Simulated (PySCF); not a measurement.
**A survey of ¹⁹F NMR shifts**

No solvent, relativity neglected, fast rotation and ring inversion assumed for equivalent nuclei, a single conformation. Geometry from GFN2-xTB; shielding tensors at PBE0/pcSseg-1 (GIAO); PySCF 2.14.

Shieldings were converted by a linear fit to measured shifts: ¹⁹F: δ = 146.13 − 0.903σ +14.6 on sp3 carbon (rms 6.0 ppm, 223 shifts, 7.0 ppm with the 5 outliers that the fit left out vs CFCl3, solution or neat liquid). A few per cent of atoms miss by over 2 rms, more outside the fitted compound classes.

(1) Give the ¹⁹F shifts of `FC[C@@H]1S[C@H]1F`.

(2) Order these by ¹⁹F shift, lowest first.
A. O=CO[C@@H]1C=C[C@@H]1F
B. O=C(O)/C=C1\C[C@@H]1F
C. O=C1OCC=C1CF

Results:

(1) 
```csv
compound,environment,δ (ppm)
[F:1][CH2:2][C@@H:3]1[S:4][C@H:5]1[F:6],F6: fluorine on an sp3 carbon,-167.5
[F:1][CH2:2][C@@H:3]1[S:4][C@H:5]1[F:6],F1: fluorine on an sp3 carbon,-202.8
```

(2) C (-236.2 ppm, fluorine on an sp3 carbon), B (-201.4 ppm, fluorine on an sp3 carbon), A (-186.5 ppm, fluorine on an sp3 carbon).

Time and hardware: 4 timed runs behind this (PBE0/pcSseg-1 NMR shielding; inputs of 10 to 13 atoms) needed 8.5 to 32 s of wall time each, on one thread of various Arm Neoverse and Intel Xeon processors (where recorded). Some hosts were shared, so the times are rough.
